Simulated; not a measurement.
Values are calculated unless marked as measured or tabulated.
All-electron atom: Bk15+ in [Hg] 6p2 (not the ground configuration).

Code: a radial shooting solver on a logarithmic mesh with Libxc functionals. Model: non-relativistic Kohn-Sham, PBEsol, spin-polarised, spherical densities, point nucleus; open shells are filled with parallel spins first (spin-orbit coupling, left out, can overturn this in heavy ions); relativity is left out, which matters for an element this heavy.

Energy parts (hartree):
| part | energy |
|---|---|
| total | -29032.7655 |
| kinetic | 29027.3338 |
| electron-nucleus | -67985.3493 |
| Hartree | 10382.3329 |
| exchange-correlation | -457.0830 |

Orbitals (lengths in bohr, moments of r in powers of bohr; r(max) is where P^2 peaks):
[
 {"orbital": "1s up", "occ.": "1", "eigenvalue (hartree)": "-4130.777", "r(max)": "0.01035", "<r>": "0.01559", "<r^4>": "2.649e-07", "<r^2>": "0.0003245"},
 {"orbital": "1s down", "occ.": "1", "eigenvalue (hartree)": "-4130.771", "r(max)": "0.01035", "<r>": "0.01559", "<r^4>": "2.649e-07", "<r^2>": "0.0003245"},
 {"orbital": "2s up", "occ.": "1", "eigenvalue (hartree)": "-733.3382", "r(max)": "0.05593", "<r>": "0.06510", "<r^4>": "0.00004110", "<r^2>": "0.004963"},
 {"orbital": "2s down", "occ.": "1", "eigenvalue (hartree)": "-733.3350", "r(max)": "0.05593", "<r>": "0.06510", "<r^4>": "0.00004109", "<r^2>": "0.004963"},
 {"orbital": "2p up", "occ.": "3", "eigenvalue (hartree)": "-711.1802", "r(max)": "0.04325", "<r>": "0.05486", "<r^4>": "0.00002539", "<r^2>": "0.003638"},
 {"orbital": "2p down", "occ.": "3", "eigenvalue (hartree)": "-711.1749", "r(max)": "0.04325", "<r>": "0.05486", "<r^4>": "0.00002539", "<r^2>": "0.003638"},
 {"orbital": "3s up", "occ.": "1", "eigenvalue (hartree)": "-196.2638", "r(max)": "0.1506", "<r>": "0.1614", "<r^4>": "0.001298", "<r^2>": "0.02965"},
 {"orbital": "3s down", "occ.": "1", "eigenvalue (hartree)": "-196.2599", "r(max)": "0.1506", "<r>": "0.1614", "<r^4>": "0.001298", "<r^2>": "0.02964"},
 {"orbital": "3p up", "occ.": "3", "eigenvalue (hartree)": "-185.2997", "r(max)": "0.1410", "<r>": "0.1528", "<r^4>": "0.001120", "<r^2>": "0.02697"},
 {"orbital": "3p down", "occ.": "3", "eigenvalue (hartree)": "-185.2950", "r(max)": "0.1410", "<r>": "0.1528", "<r^4>": "0.001120", "<r^2>": "0.02697"},
 {"orbital": "3d up", "occ.": "5", "eigenvalue (hartree)": "-164.7941", "r(max)": "0.1096", "<r>": "0.1321", "<r^4>": "0.0007062", "<r^2>": "0.02029"},
 {"orbital": "3d down", "occ.": "5", "eigenvalue (hartree)": "-164.7897", "r(max)": "0.1096", "<r>": "0.1321", "<r^4>": "0.0007062", "<r^2>": "0.02029"},
 {"orbital": "4s up", "occ.": "1", "eigenvalue (hartree)": "-58.83952", "r(max)": "0.3260", "<r>": "0.3407", "<r^4>": "0.02400", "<r^2>": "0.1304"},
 {"orbital": "4s down", "occ.": "1", "eigenvalue (hartree)": "-58.83286", "r(max)": "0.3260", "<r>": "0.3407", "<r^4>": "0.02400", "<r^2>": "0.1304"},
 {"orbital": "4p up", "occ.": "3", "eigenvalue (hartree)": "-53.68032", "r(max)": "0.3221", "<r>": "0.3391", "<r^4>": "0.02436", "<r^2>": "0.1301"},
 {"orbital": "4p down", "occ.": "3", "eigenvalue (hartree)": "-53.67323", "r(max)": "0.3221", "<r>": "0.3391", "<r^4>": "0.02435", "<r^2>": "0.1301"},
 {"orbital": "4d up", "occ.": "5", "eigenvalue (hartree)": "-44.03314", "r(max)": "0.3087", "<r>": "0.3330", "<r^4>": "0.02449", "<r^2>": "0.1271"},
 {"orbital": "4d down", "occ.": "5", "eigenvalue (hartree)": "-44.02593", "r(max)": "0.3087", "<r>": "0.3330", "<r^4>": "0.02448", "<r^2>": "0.1271"},
 {"orbital": "4f up", "occ.": "7", "eigenvalue (hartree)": "-30.61086", "r(max)": "0.2585", "<r>": "0.3152", "<r^4>": "0.02275", "<r^2>": "0.1151"},
 {"orbital": "4f down", "occ.": "7", "eigenvalue (hartree)": "-30.60391", "r(max)": "0.2585", "<r>": "0.3151", "<r^4>": "0.02274", "<r^2>": "0.1151"},
 {"orbital": "5s up", "occ.": "1", "eigenvalue (hartree)": "-20.85421", "r(max)": "0.6541", "<r>": "0.6774", "<r^4>": "0.3585", "<r^2>": "0.5110"},
 {"orbital": "5s down", "occ.": "1", "eigenvalue (hartree)": "-20.83792", "r(max)": "0.6542", "<r>": "0.6771", "<r^4>": "0.3571", "<r^2>": "0.5103"},
 {"orbital": "5p up", "occ.": "3", "eigenvalue (hartree)": "-18.72870", "r(max)": "0.6691", "<r>": "0.6979", "<r^4>": "0.4113", "<r^2>": "0.5442"},
 {"orbital": "5p down", "occ.": "3", "eigenvalue (hartree)": "-18.71110", "r(max)": "0.6692", "<r>": "0.6973", "<r^4>": "0.4090", "<r^2>": "0.5430"},
 {"orbital": "5d up", "occ.": "5", "eigenvalue (hartree)": "-14.92364", "r(max)": "0.7028", "<r>": "0.7463", "<r^4>": "0.5616", "<r^2>": "0.6270"},
 {"orbital": "5d down", "occ.": "5", "eigenvalue (hartree)": "-14.90123", "r(max)": "0.7028", "<r>": "0.7448", "<r^4>": "0.5552", "<r^2>": "0.6241"},
 {"orbital": "5f up", "occ.": "0", "eigenvalue (hartree)": "-10.21133", "r(max)": "0.7772", "<r>": "0.8585", "<r^4>": "1.064", "<r^2>": "0.8398"},
 {"orbital": "5f down", "occ.": "0", "eigenvalue (hartree)": "-10.17223", "r(max)": "0.7756", "<r>": "0.8534", "<r^4>": "1.036", "<r^2>": "0.8294"},
 {"orbital": "6s up", "occ.": "1", "eigenvalue (hartree)": "-9.81289", "r(max)": "1.244", "<r>": "1.256", "<r^4>": "4.038", "<r^2>": "1.744"},
 {"orbital": "6s down", "occ.": "1", "eigenvalue (hartree)": "-9.69905", "r(max)": "1.239", "<r>": "1.254", "<r^4>": "4.029", "<r^2>": "1.739"},
 {"orbital": "6p up", "occ.": "2", "eigenvalue (hartree)": "-8.96076", "r(max)": "1.300", "<r>": "1.314", "<r^4>": "4.871", "<r^2>": "1.911"},
 {"orbital": "6p down", "occ.": "0", "eigenvalue (hartree)": "-8.84415", "r(max)": "1.296", "<r>": "1.313", "<r^4>": "4.888", "<r^2>": "1.911"},
 {"orbital": "6d up", "occ.": "0", "eigenvalue (hartree)": "-7.47072", "r(max)": "1.428", "<r>": "1.445", "<r^4>": "7.255", "<r^2>": "2.320"},
 {"orbital": "6d down", "occ.": "0", "eigenvalue (hartree)": "-7.35671", "r(max)": "1.428", "<r>": "1.450", "<r^4>": "7.375", "<r^2>": "2.337"},
 {"orbital": "7s up", "occ.": "0", "eigenvalue (hartree)": "-5.72997", "r(max)": "2.115", "<r>": "2.044", "<r^4>": "27.88", "<r^2>": "4.621"},
 {"orbital": "7s down", "occ.": "0", "eigenvalue (hartree)": "-5.67338", "r(max)": "2.119", "<r>": "2.051", "<r^4>": "28.28", "<r^2>": "4.653"}
]

The highest occupied level is 6p up at -243.83 eV. The configuration is held as typed, so some empty levels lie below it. The density falls to 0.001 e/bohr^3 at r = 2.46 bohr.

Time and hardware: the run behind this took 0.16 s of wall time on one thread (processor not recorded).
